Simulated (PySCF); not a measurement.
**A survey of $^{15}$N NMR shifts**

Level of theory: coordinates at the GFN2-xTB level, NMR shieldings at PBE0/pcSseg-1/GIAO, in PySCF (isolated molecule, one conformer, relativity neglected, one averaged value for each set of equivalent atoms).

Shieldings were converted by a linear fit to measured shifts: $^{15}$N: δ = -148.07 − 0.921σ (rms 6.3 ppm, 71 shifts vs CH3NO2, solution or neat liquid). Occasional misses reach two or three times the rms, and more in compound classes unlike the fitted ones.

Question: Give the $^{15}$N shifts of `COc1c(C)cnn1C`, `CS[Si@H](CCN)[SiH2]N`, `COc1cc(C)n(C)n1`.

Answer: 
```json
{"compound": "[CH3:1][O:2][c:3]1[c:4]([CH3:5])[cH:6][n:7][n:8]1[CH3:9]", "environment": "N7: pyridine-type nitrogen of an azole", "δ (ppm)": "-95.6"}
{"compound": "[CH3:1][O:2][c:3]1[c:4]([CH3:5])[cH:6][n:7][n:8]1[CH3:9]", "environment": "N8: pyrrole-type ring nitrogen", "δ (ppm)": "-202.0"}
{"compound": "[CH3:1][S:2][Si@H:3]([CH2:4][CH2:5][NH2:6])[SiH2:7][NH2:8]", "environment": "N6: amine nitrogen", "δ (ppm)": "-353.1"}
{"compound": "[CH3:1][S:2][Si@H:3]([CH2:4][CH2:5][NH2:6])[SiH2:7][NH2:8]", "environment": "N8: nitrogen bonded to Si, 2 H", "δ (ppm)": "-400.1"}
{"compound": "[CH3:1][O:2][c:3]1[cH:4][c:5]([CH3:6])[n:7]([CH3:8])[n:9]1", "environment": "N9: pyridine-type nitrogen of an azole", "δ (ppm)": "-115.1"}
{"compound": "[CH3:1][O:2][c:3]1[cH:4][c:5]([CH3:6])[n:7]([CH3:8])[n:9]1", "environment": "N7: pyrrole-type ring nitrogen", "δ (ppm)": "-212.3"}
```

Question: Order these by $^{15}$N shift, lowest first.
A. CN1[SiH2]CC[SiH2]1
B. C=C1C(C#N)=C1OC=O
C. CC(C)=Pn1cccc1

Answer: A (-386.1 ppm, nitrogen bonded to C, 2 Si, in a 5-membered ring), C (-215.5 ppm, pyrrole-type ring nitrogen), B (-72.5 ppm, nitrile nitrogen).

Timing: 6 timed runs behind this (PBE0/pcSseg-1 NMR shielding; inputs of 12 to 22 atoms) needed 19 s to 2.1 min of wall time each (median 57 s), on one thread of various AMD EPYC, Arm Neoverse and Intel Xeon processors (where recorded). Some hosts were shared with other jobs, which can slow a run.
